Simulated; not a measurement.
# Worked example: MgH(SH) + C2H2FSi → MgSH + C2H3FSi

Species: MgH(SH), singlet; C2H2FSi `C#C[SiH]F`, doublet; MgSH `[Mg][SH]`, doublet; C2H3FSi `C#C[SiH2]F`, singlet. A radical takes H: the energy is the difference in strength between the Mg–H bond broken and the Si–H bond made.

Shapes, held fixed at every level: PBE0-D4/def2-TZVP. Programs: an electronic-structure code. The zero-point and thermal change to 298 K, harmonic and unscaled (PBE0-D4/def2-TZVP), is +9.5 kJ/mol.

At CCSD(T)/def2-TZVPP; 1 Eh = 2625.50 kJ/mol:

```
species  energy (Eh)
MgH(SH)  -598.773789
C2H2FSi  -466.014642
   MgSH  -598.161573
C2H3FSi  -466.671323
```

Work out ΔH(298 K) of the reaction at this level.


1. Products less reactants: (-598.161573) + (-466.671323) − [(-598.773789) + (-466.014642)] = -0.044465 Eh = -116.7 kJ/mol.
2. With the thermal change: -116.7 + (+9.5) = -107.2 kJ/mol.

Other levels give -126.9 (MP2/def2-TZVPP) to -99.0 kJ/mol (B3LYP-D4/def2-TZVPP). No measured value is set beside it here. Spin contamination: C2H2FSi (⟨S²⟩ up to 0.82). Open shells run unrestricted. Outer-core shells of Mg are correlated, in sets that cover them unevenly.

Run times: 20 timed runs behind this (inputs of 3 to 7 atoms) needed 0.35 s to 4.4 min of wall time each (median 3.7 s), on 2 threads (processor not recorded). The program was a development build.
